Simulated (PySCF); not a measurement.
Species: BPH3, net charge -1, singlet state. SMILES: P[BH-]
Structure (B3LYP-D3(BJ)/def2-TZVP (unnamed code) minimum search):
```
P
H 1 1.4143
H 1 1.4541 2 95.62
B 1 1.8542 2 112.38 3 132.19
H 4 1.2218 1 107.29 2 -154.09
```
Charge -1, spin multiplicity 1.

Dispersion corrections to the total energy (kcal/mol) from the dftd3 and dftd4 libraries through PySCF: D3(BJ) without and D4 with the three-body term, each with the damping fitted for the functional named.

| functional | D3(BJ) | D4 |
|---|---|---|
| TPSSh | … | -2.82 |
| BLYP | -3.92 | -5.27 |
| r2SCAN | -0.44 | … |
| B2PLYP | -1.53 | -1.59 |
| PBE | -1.75 | -2.32 |
| CAM-B3LYP | -1.39 | -1.93 |
| BP86 | … | -3.04 |

Problem. Complete the blanks.

Solution. 
- TPSSh, D3(BJ): -2.03
- r2SCAN, D4: -0.52
- BP86, D3(BJ): -2.91
